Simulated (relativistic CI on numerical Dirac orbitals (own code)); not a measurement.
**Level scheme of Po78+**

Method of calculation: Dirac-Coulomb-Breit CI, separate exchange-only KLI orbitals for each configuration, a model potential for QED, unscaled Slater integrals (own radial code, finite nucleus).

Configurations in the expansion (outside the closed core 1s2): 2s2 2p2, 2s 2p3, 2p4, 2s2 2p 3s, 2p3 3s, 2p3 3p, 2s2 2p 3p, 2p3 3d, 2s2 2p 3d, 2s 2p2 3s, 2s 2p2 3p, 2s 2p2 3d, 2s2 2p 4s, 2s2 2p 4p, 2s2 2p 4d, 2s2 2p 4f. Levels of other configurations are missing.

The lowest level is 2s2 2p2 3P_0, with 68 % of that term; Hund's rules for 2s2 2p2 give 3P with J = 0, in agreement.

| No. | Configuration | Term | J | E (10³ cm⁻¹) | % | Next component (%) | Landé g |
| --- | --- | --- | --- | --- | --- | --- | --- |
| 1 | 2s2 2p2 | 3P | 0 | 0 | 68 | 32 1S |  |
| 2 | 2s2 2p2 | 3P | 1 | 20688 | 100 |  | 1.458 |
| 3 | 2s2 2p2 | 1D | 2 | 20834 | 66 | 34 3P | 1.118 |
| 4 | 2s 2p3(2P°) | 3P° | 2 | 23729 | 49 | 25 5S° | 1.467 |
| 5 | 2s 2p3(2P°) | 1P° | 1 | 24580 | 32 | 30 3D° | 1.110 |
| 6 | 2s2 2p2 | 3P | 2 | 41809 | 65 | 34 1D | 1.282 |
| 7 | 2s2 2p2 | 1S | 0 | 42424 | 67 | 32 3P |  |
| 8 | 2s 2p3(4S°) | 5S° | 2 | 44153 | 51 | 46 3D° | 1.536 |
| 9 | 2s 2p3(2D°) | 3D° | 3 | 44531 | 100 |  | 1.280 |
| 10 | 2s 2p3(2P°) | 3P° | 0 | 45187 | 100 |  |  |
| 11 | 2s 2p3(4S°) | 3S° | 1 | 45405 | 54 | 44 3D° | 1.293 |
| 12 | 2s 2p3(2D°) | 1D° | 2 | 45465 | 74 | 21 3D° | 1.032 |
| 13 | 2s 2p3(2P°) | 3P° | 1 | 45510 | 65 | 33 1P° | 1.271 |
| 14 | 2p4 | 3P | 2 | 48680 | 67 | 32 1D | 1.290 |
| 15 | 2p4 | 1S | 0 | 49317 | 65 | 34 3P |  |
| 16 | 2s 2p3(2P°) | 3P° | 2 | 65858 | 51 | 20 5S° | 1.430 |
| 17 | 2s 2p3(2P°) | 1P° | 1 | 66699 | 35 | 26 3D° | 1.137 |
| 18 | 2p4 | 3P | 1 | 69555 | 100 |  | 1.458 |
| 19 | 2p4 | 1D | 2 | 69702 | 68 | 32 3P | 1.110 |
| 20 | 2p4 | 3P | 0 | 90974 | 66 | 34 1S |  |
| 21 | 2s2 2p 3s | 3P° | 0 | 113806 | 100 |  |  |
| 22 | 2s2 2p 3s | 3P° | 1 | 113837 | 67 | 33 1P° | 1.287 |
| 23 | 2s2 2p 3p | 3D | 1 | 114681 | 74 | 22 1P | 0.620 |
| 24 | 2s2 2p 3p | 3P | 0 | 115183 | 67 | 32 1S |  |
| 25 | 2s 2p2(3P)<4P> 3s | 5P | 1 | 116622 | 40 | 32 3S | 1.977 |
| 26 | 2s 2p2(3P)<4P> 3s | 3P | 0 | 117014 | 67 | 32 1S |  |
| 27 | 2s 2p2(1S)<2S> 3p | 3P° | 1 | 117584 | 33 | 20 5D° | 1.311 |
| 28 | 2s 2p2(1S)<2S> 3p | 3P° | 0 | 117596 | 53 | 40 5D° |  |
| 29 | 2s2 2p 3p | 3D | 2 | 121019 | 51 | 32 1D | 1.135 |
| 30 | 2s2 2p 3p | 3P | 1 | 121027 | 49 | 30 3S | 1.492 |

Energies count from the lowest computed level; ° marks odd parity. Percentages are summed over parent terms; the parents shown are those of the largest component, closed shells are left out there, and <> holds an intermediate term.

The mean weight of the leading LS term, summed over parents, in these 30 levels is 65 %, and that of the leading jj configuration (from the same eigenvectors) 100 %, so the LS labels are nominal.

At this charge energies of transitions that change n are usually good to better than 1 %, and those within a shell (Δn = 0) to a few per cent.

LS names give the leading component of a level, which can be under half, so a name can repeat, a term be missing and a line seem to break the LS rules.

Cost: the run behind this needed 0.57 s (wall time) on one thread (processor not recorded).
